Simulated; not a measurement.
At V, configuration [Hg] 7s1 (not the ground configuration). Calculated with a radial shooting solver on a logarithmic mesh with Libxc functionals: scalar-relativistic Kohn-Sham, LDA (Slater exchange, VWN5 correlation), spin-unpolarised, spherical densities, finite nucleus; Fermi nuclear charge, rms radius 5.5391 fm.

Radial electron density D(r) = 4 pi r^2 rho(r):

| r (bohr) | D(r) (e/bohr) |
|---|---|
| 0.003279 | 64.14 |
| 0.004479 | 85.13 |
| 0.006119 | 105.0 |
| 0.00836 | 117.9 |
| 0.01142 | 118.7 |
| 0.0156 | 110.1 |
| 0.02132 | 106.9 |
| 0.02912 | 125.8 |
| 0.03978 | 156.3 |
| 0.05435 | 158.5 |
| 0.07425 | 132.1 |
| 0.1014 | 137.2 |
| 0.1386 | 152.8 |
| 0.1893 | 109.5 |
| 0.2586 | 91.94 |
| 0.3533 | 104.3 |
| 0.4827 | 62.88 |
| 0.6595 | 33.05 |
| 0.9009 | 25.90 |
| 1.231 | 14.01 |
| 1.681 | 5.012 |
| 2.297 | 1.198 |
| 3.138 | 0.5158 |
| 4.287 | 0.3030 |
| 5.857 | 0.04140 |
| 8.002 | 0.0008432 |

D(r) has 4 maxima, at r = 0.00997, 0.0474, 0.131, 0.331 bohr, and minima at 0.0195, 0.0837, 0.237 bohr, inside which lie 1.86, 10.92, 30.10 electrons.

The run behind this took 0.21 s of wall time on one thread (processor not recorded).
